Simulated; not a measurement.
Correlation energies from several functionals, in hartree. Species: Be3+ 1s1; Bk4+ [Rn] 5f7; Rn3+ [Hg] 6p3; Li2+ 1s1; K [Ar] 4s1. Method: non-relativistic Kohn-Sham, PBE, spin-polarised, spherical densities, point nucleus; computed with a radial shooting solver on a logarithmic mesh with Libxc functionals. Every spin shell is full or empty, so the densities are truly spherical. Functionals are evaluated on that one density, not self-consistently.

| functional | Be3+ | Bk4+ | Rn3+ | Li2+ | K |
|---|---|---|---|---|---|
| PW92 | -0.037695 | -10.085 | -8.8252 | -0.034134 | -1.4889 |
| VWN5 | -0.037627 | -10.125 | -8.8611 | -0.034070 | -1.4958 |
| PZ | -0.037855 | -10.089 | -8.8319 | -0.034259 | -1.4864 |
| Chachiyo | -0.037297 | -9.9753 | -8.7311 | -0.033793 | -1.4628 |
| PBE | -0.0061850 | -6.0073 | -5.1961 | -0.0061611 | -0.73101 |
| PBEsol | -0.0086474 | -6.6990 | -5.8126 | -0.0085577 | -0.84921 |
| LYP | 0 | -5.1600 | -4.5516 | 0 | -0.78142 |
| PW91 | -0.0080322 | -6.4383 | -5.5779 | -0.0076883 | -0.79943 |
| AM05 | -0.032907 | -9.5448 | -8.3304 | -0.029805 | -1.3537 |
| revTPSS | 0 | -6.0466 | -5.2326 | 0 | -0.75114 |
| SCAN | 0 | -6.0564 | -5.2229 | 0 | -0.72230 |
| r2SCAN | 0 | -6.0659 | -5.2417 | 0 | -0.72931 |
| B95 | 0 | -7.5386 | -6.4842 | 0 | -0.85480 |
| Tao-Mo | 0 | -5.8939 | -5.0832 | 0 | -0.67548 |

Run times: 5 timed runs behind this needed 0.1 to 0.47 s of wall time each (median 0.22 s), on one thread (processor not recorded).
